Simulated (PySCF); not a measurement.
Input for PySCF:
```python
from pyscf import gto, scf

mol = gto.M(
    atom='''
Cl   -0.52382962   -1.71635521   -0.35222265
Ge    0.50980526    0.01171883    0.42282189
Cl   -0.54790634    1.69400340   -0.41771353
H     1.90574293    0.00497817   -0.44138541
''',
    basis='6-311g**',
    spin=1,
    verbose=4,
)

mf = scf.UHF(mol)
mf = mf.density_fit(auxbasis='def2-universal-jkfit')
mf.kernel()
mf.analyze()
```

Q: Give the <S^2> at the level DF-HF/6-311G** run with PySCF.

A: 0.761

Q: What is the computed total energy (DF-HF/6-311G**)?

A: -2994.9714 Eh

Q: Give the nuclear repulsion energy at the level DF-HF/6-311G**.

A: 328.0302 Eh

Q: Estimate the dipole moment that DF-HF/6-311G** returns for this input.

A: 2.74 D

Q: What is the computed number of basis functions (DF-HF/6-311G**)?

A: 102

Q: What HOMO energy does DF-HF/6-311G** give?

A: -10.57 eV

These values belong to the state on which the SCF converged, which isn't shown to be the lowest.
